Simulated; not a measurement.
Relaxation of C₂H₁₀BSi (14 atoms, charge 0, multiplicity 2), to a largest force component of 0.03 eV/Å in at most 50 steps.

Theory: UKS PBE/def2-SVP.

```xyz
14
Properties=species:S:1:pos:R:3
B -0.011 0.190 -0.384
H 0.006 0.012 2.004
C 1.420 0.072 -0.977
H 1.619 -1.027 -1.030
H 1.502 0.441 -2.023
H 2.240 0.502 -0.369
C -1.411 0.024 -1.039
H -1.874 -0.910 -0.648
H -2.103 0.830 -0.716
H -1.420 -0.028 -2.150
Si 0.008 -0.021 3.487
H -0.755 -1.216 3.996
H 1.418 -0.095 4.012
H -0.639 1.226 4.029
```

Task: Where does it end, and by what steps?

Result: The forces met the threshold. The force dipped under the threshold on the way, but the program's further checks kept it going. After 11 steps the energy has fallen by 0.051 eV; H14 moved furthest, 0.56 Å.

| step | energy less start (eV) | largest force component (eV/Å) | accepted |
| --- | --- | --- | --- |
| 0 | 0.0000 | 0.721 | yes |
| 1 | -0.0362 | 0.066 | yes |
| 2 | -0.0435 | 0.072 | yes |
| 3 | -0.0475 | 0.066 | yes |
| 4 | -0.0485 | 0.056 | yes |
| 5 | -0.0489 | 0.034 | yes |
| 6 | -0.0492 | 0.025 | yes |
| 7 | -0.0495 | 0.039 | yes |
| 8 | -0.0498 | 0.044 | yes |
| 9 | -0.0501 | 0.028 | yes |
| 10 | -0.0506 | 0.018 | yes |
| 11 | -0.0507 | 0.026 | yes |

```xyz
14
Properties=species:S:1:pos:R:3
B -0.019 0.356 -0.705
H -0.010 0.067 2.464
C 1.407 0.055 -1.241
H 1.667 -0.958 -0.845
H 1.492 0.002 -2.352
H 2.192 0.733 -0.844
C -1.423 0.111 -1.322
H -1.728 -0.900 -0.958
H -2.210 0.803 -0.959
H -1.446 0.073 -2.436
Si 0.014 -0.055 3.965
H -0.747 -1.281 4.391
H 1.435 -0.164 4.444
H -0.623 1.157 4.588
```

Whether the end is a true minimum wasn't checked by a vibrational analysis.

The run took 20 s on 4 threads of Arm Neoverse V2 (shared host), peak memory 0.17 GiB.
